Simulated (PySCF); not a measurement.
# Radial density of Rn⁶³⁺ (radon, charge +63)

UHF, [Ar] 3d5, high-spin 6S determinant. Computed with PySCF 2.14 in an even-tempered Gaussian basis (16 s from 18 bohr⁻², ratio 2.5; 10 p from 23 bohr⁻², ratio 2.5; 7 d from 23 bohr⁻², ratio 2.5; 4 f from 88 bohr⁻², ratio 2.7; 3 g from 130 bohr⁻², ratio 2.7), with the non-relativistic Hamiltonian (point nucleus).

| r (bohr) | 4πr²ρ (e/bohr) | 4πr²(ρα − ρβ) |
| --- | --- | --- |
| 0.000313 | 0.5324 | 0.0000 |
| 0.000526 | 1.452 | 0.0000 |
| 0.000885 | 3.862 | -0.0001 |
| 0.00149 | 9.849 | -0.0003 |
| 0.00251 | 23.41 | -0.0006 |
| 0.00421 | 49.42 | -0.0013 |
| 0.00709 | 85.85 | -0.0018 |
| 0.0119 | 110.2 | 0.0065 |
| 0.0201 | 102.7 | 0.1407 |
| 0.0337 | 118.3 | 1.5752 |
| 0.0567 | 143.6 | 10.6382 |
| 0.0954 | 90.70 | 33.2799 |
| 0.161 | 93.01 | 29.9363 |
| 0.270 | 15.19 | 3.4245 |
| 0.454 | 0.1205 | 0.0230 |

A non-relativistic calculation at this Z misses sizeable relativistic shifts. Spin-orbit coupling, which splits the p, d and f shells strongly at this Z, is absent. Spin-orbit coupling is strong in this species (close to jj coupling), so the high-spin LS determinant is a model state, not a physical level.
